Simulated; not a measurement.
Isolated molecules relaxed with PBE0-D4/def2-TZVP; ΔE leaves out vibrations. CCSD(T)/CBS is the MP2 limit (def2-TZVPP, def2-QZVPP) plus CCSD(T) − MP2 in def2-TZVPP, frozen cores. DFT in def2-TZVPP. Each species was taken in one conformer, which may not be the lowest. Close contacts that the SMILES don't draw, and that count in the energies: O···B 1.73 Å in `BC(=O)CO`.

`C=COBO` → `BC(=O)CO`  (isomerisation)

| level | ΔE (kcal/mol) |
| --- | --- |
| LDA (SPW92) | 69.0 |
| revPBE-D4 | 65.7 |
| r2SCANh-D4 | 72.0 |
| BHLYP-D4 | 75.6 |
| CAM-B3LYP-D4 | 73.6 |
| ωB97X-V | 69.0 |
| HF/def2-TZVPP | 78.2 |
| CCSD/def2-TZVPP | 73.2 |

**Question.** What does CCSD(T)/CBS give? (Best estimate.)

**Answer.** The program gave: +73.4 kcal/mol. The listed levels differ from it by -4.4, -7.7, -1.4, 2.2, 0.2, -4.4, 4.8, -0.2 kcal/mol.

Largest T1 diagnostic among the species: 0.014.

At CCSD(T), def2-SVP lies −1.1 kcal/mol from the extrapolated value and def2-TZVPP −1.2 kcal/mol. In def2-TZVPP, CCSD(T) changes the Hartree–Fock value by −6.1 kcal/mol (the triples alone add −1.0 kcal/mol) and MP2 changes it by −4.9 kcal/mol. From BLYP to BHLYP (50 % exact exchange), in def2-TZVPP and without D4, ΔE moves by +3.8 kcal/mol.

CCSD(T)/CBS has its own doubt, a few kJ/mol and more with outer-core shells, so smaller differences from it don't rank the levels.

Wall times of runs on species here (10 atoms): revPBE-D4/def2-TZVPP single point (2 runs), 2.5 to 2.9 s each; CAM-B3LYP-D4/def2-TZVPP single point (2 runs), 3.7 to 4.7 s each; wB97X-V/def2-TZVPP single point (2 runs), 9.5 to 12 s each; CCSD(T)/def2-TZVPP single point (2 runs), 2.7 to 3.3 min each. They ran on 2 threads of Arm Neoverse V1 or Arm Neoverse V2. The hosts were shared, so the times are rough. The program was a development build.
